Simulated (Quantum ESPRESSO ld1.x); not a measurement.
Values are calculated unless marked as measured or tabulated.
ld1.x (Quantum ESPRESSO 7.5) input

```
 &input
    zed=92.0,
    iswitch=1,
    rel=0,
    dft='PBESOL',
    config='[Rn] 5f3',
    relpert=.true.,
    verbosity='high',
    prefix='ld1',
    max_out_wfc=37,
    file_charge='ld1.rho',
 /
```

Command: `OMP_NUM_THREADS=1 ld1.x < ld1.in > ld1.out`

Output (excerpt):

```
     Program LD1 v.7.5 starts

     --------------------------- All-electron run ----------------------------

     atomic number is 92.00
     dft =PBESOL   lsd =0 sic =0 latt =0  beta=0.20 tr2=1.0E-14
     Exchange-correlation= PBESOL
                           (   1   4  10   8   0   0   0)
     mesh =2017 r(mesh) = 100.10418 a.u. xmin = -7.00 dx = 0.00800
     1 Ry =  13.60569312 eV, c = 137.03599908

     n l     nl                  e(Ry)          e(Ha)          e(eV)
     1 0     1S 1( 2.00)   -7382.818413040   -3691.409206520-100448.3617106
                  -E_vel      4699.0102      2349.5051     63933.2905
                  -E_Dar     -3760.1486     -1880.0743    -51159.4278
     2 0     2S 1( 2.00)   -1281.499901619    -640.749950809 -17435.6943986
                  -E_vel       679.4430       339.7215      9244.2934
                  -E_Dar      -421.9526      -210.9763     -5740.9571
     2 1     2P 1( 6.00)   -1239.940805941    -619.970402971 -16870.2540963
                  -E_vel       115.5968        57.7984      1572.7746
                  -E_Dar         1.0832         0.5416        14.7380
                  -E_S-O       -67.4521       -33.7261      -917.7326
     3 0     3S 1( 2.00)    -323.928952556    -161.964476278  -4407.2779221
                  -E_vel       167.0054        83.5027      2272.2243
                  -E_Dar       -97.5485       -48.7742     -1327.2144
     3 1     3P 1( 6.00)    -303.591745508    -151.795872754  -4130.5761240
                  -E_vel        35.7351        17.8675       486.2006
                  -E_Dar         0.2493         0.1246         3.3917
                  -E_S-O       -15.2283        -7.6142      -207.1922
     4 0     4S 1( 2.00)     -82.734980751     -41.367490375  -1125.6667586
                  -E_vel        45.5954        22.7977       620.3573
                  -E_Dar       -26.0752       -13.0376      -354.7712
     4 1     4P 1( 6.00)     -73.358859911     -36.679429955   -998.0981358
                  -E_vel        10.0804         5.0402       137.1506
                  -E_Dar         0.0644         0.0322         0.8760
                  -E_S-O        -3.9171        -1.9585       -53.2946
     3 2     3D 1(10.00)    -265.566852161    -132.783426081  -3613.2210941
                  -E_vel        10.9137         5.4569       148.4885
                  -E_Dar         0.1733         0.0866         2.3573
                  -E_S-O        -2.5443        -1.2722       -34.6172
     5 0     5S 1( 2.00)     -19.278283242      -9.639141621   -262.2944057
                  -E_vel        11.6745         5.8372       158.8391
                  -E_Dar        -6.6294        -3.3147       -90.1970
     5 1     5P 1( 6.00)     -15.659922183      -7.829961091   -213.0640955
                  -E_vel         2.4612         1.2306        33.4857
                  -E_Dar         0.0150         0.0075         0.2042
                  -E_S-O        -0.9292        -0.4646       -12.6422
     4 2     4D 1(10.00)     -55.874429983     -27.937214991   -760.2103478
                  -E_vel         3.2988         1.6494        44.8830
                  -E_Dar         0.0406         0.0203         0.5527
                  -E_S-O        -0.5960        -0.2980        -8.1095
     6 0     6S 1( 2.00)      -4.237401614      -2.118700807    -57.6527860
                  -E_vel         2.2748         1.1374        30.9505
                  -E_Dar        -1.2891        -0.6446       -17.5394
     5 2     5D 1(10.00)      -9.349295056      -4.674647528   -127.2036394
                  -E_vel         0.6894         0.3447         9.3798
                  -E_Dar         0.0077         0.0039         0.1049
                  -E_S-O        -0.1165        -0.0582        -1.5845
     4 3     4F 1(14.00)     -31.662284581     -15.831142290   -430.7873276
                  -E_vel         0.9233         0.4616        12.5617
                  -E_Dar         0.0221         0.0110         0.3001
                  -E_S-O        -0.1230        -0.0615        -1.6735
     6 1     6P 1( 6.00)      -3.209923929      -1.604961965    -43.6732399
                  -E_vel         0.4161         0.2080         5.6610
                  -E_Dar         0.0025         0.0013         0.0340
                  -E_S-O        -0.1559        -0.0779        -2.1210
     5 3     5F 1( 3.00)      -2.330513011      -1.165256506    -31.7082449
                  -E_vel         0.0997         0.0498         1.3560
                  -E_Dar         0.0020         0.0010         0.0272
                  -E_S-O        -0.0116        -0.0058        -0.1578

     relativistic eigenvalues in first order perturbation theory

     n l j   nl                  e(Ry)          e(Ha)          e(eV)
     1 0 0.5 1S 1          -8321.680006533   -4160.840003267-113222.2244366
     2 0 0.5 2S 1          -1538.990372132    -769.495186066 -20939.0307225
     2 1 0.5 2P 1          -1491.525035177    -745.762517589 -20293.2319139
     2 1 1.5 2P 1          -1289.168725862    -644.584362931 -17540.0340678
     3 0 0.5 3S 1           -393.385897900    -196.692948950  -5352.2878057
     3 1 0.5 3P 1           -370.032807146    -185.016403573  -5034.5528195
     3 1 1.5 3P 1           -324.347763457    -162.173881728  -4412.9761347
     4 0 0.5 4S 1           -102.255195908     -51.127597954  -1391.2528158
     4 1 0.5 4P 1            -91.337796375     -45.668898188  -1242.7140280
     4 1 1.5 4P 1            -79.586547864     -39.793273932  -1082.8301470
     3 2 1.5 3D 1           -284.286752684    -142.143376342  -3867.9183160
     3 2 2.5 3D 1           -271.565183245    -135.782591622  -3694.8325461
     5 0 0.5 5S 1            -24.323384485     -12.161692243   -330.9365050
     5 1 0.5 5P 1            -19.994451304      -9.997225652   -272.0383686
     5 1 1.5 5P 1            -17.206900000      -8.603450000   -234.1118010
     4 2 1.5 4D 1            -61.002000798     -30.501000399   -829.9745027
     4 2 2.5 4D 1            -58.021816601     -29.010908300   -789.4270311
     6 0 0.5 6S 1             -5.223101622      -2.611550811    -71.0639178
     5 2 1.5 5D 1            -10.395790662      -5.197895331   -141.4419375
     5 2 2.5 5D 1             -9.813494321      -4.906747160   -133.5193922
     4 3 2.5 4F 1            -33.099601833     -16.549800916   -450.3430250
     4 3 3.5 4F 1            -32.238614145     -16.119307072   -438.6286908
     6 1 0.5 6P 1             -3.940279183      -1.970139591    -53.6102294
     6 1 1.5 6P 1             -3.472614604      -1.736307302    -47.2473286
     5 3 2.5 5F 1             -2.478549439      -1.239274720    -33.7223831
     5 3 3.5 5F 1             -2.397387520      -1.198693760    -32.6181189

     final scf error:  8.8E-15 reached in  20 iterations

     Etot =  -51323.834575 Ry,  -25661.917287 Ha, -698296.343120 eV

     Ekin =   51312.612732 Ry,   25656.306366 Ha,  698143.662170 eV
     Encl = -121614.381581 Ry,  -60807.190791 Ha,-1654647.955136 eV
     Eh   =   19836.449992 Ry,    9918.224996 Ha,  269888.651240 eV
     Exc  =    -858.515717 Ry,    -429.257859 Ha,  -11680.701393 eV

     normalization and overlap integrals

     s(1S/1S) =  1.000000  <r> =   0.0164  <r2> =    0.0004  r(max) =   0.0110
     s(2S/2S) =  1.000000  <r> =   0.0688  <r2> =    0.0055  r(max) =   0.0593
     s(2P/2P) =  1.000000  <r> =   0.0580  <r2> =    0.0041  r(max) =   0.0459
     s(3S/3S) =  1.000000  <r> =   0.1713  <r2> =    0.0334  r(max) =   0.1598
     s(3P/3P) =  1.000000  <r> =   0.1625  <r2> =    0.0305  r(max) =   0.1499
     s(4S/4S) =  1.000000  <r> =   0.3659  <r2> =    0.1505  r(max) =   0.3472
     s(4P/4P) =  1.000000  <r> =   0.3653  <r2> =    0.1510  r(max) =   0.3445
     s(3D/3D) =  1.000000  <r> =   0.1408  <r2> =    0.0231  r(max) =   0.1170
     s(5S/5S) =  1.000000  <r> =   0.7564  <r2> =    0.6385  r(max) =   0.7191
     s(5P/5P) =  1.000000  <r> =   0.7891  <r2> =    0.6979  r(max) =   0.7425
     s(4D/4D) =  1.000000  <r> =   0.3616  <r2> =    0.1501  r(max) =   0.3336
     s(6S/6S) =  1.000000  <r> =   1.6699  <r2> =    3.1033  r(max) =   1.5376
     s(5D/5D) =  1.000000  <r> =   0.8794  <r2> =    0.8768  r(max) =   0.7979
     s(4F/4F) =  1.000000  <r> =   0.3487  <r2> =    0.1419  r(max) =   0.2820
     s(6P/6P) =  1.000000  <r> =   1.8549  <r2> =    3.8431  r(max) =   1.6790
     s(5F/5F) =  1.000000  <r> =   1.2788  <r2> =    1.9554  r(max) =   0.9982

     ------------------------ End of All-electron run ------------------------
```

Run on one thread of a shared host, so times are rough (Intel(R) Xeon(R) Processor @ 2.60GHz): 0.38 s of CPU time, 1.4 s wall, 20 iterations on 2017 mesh points.
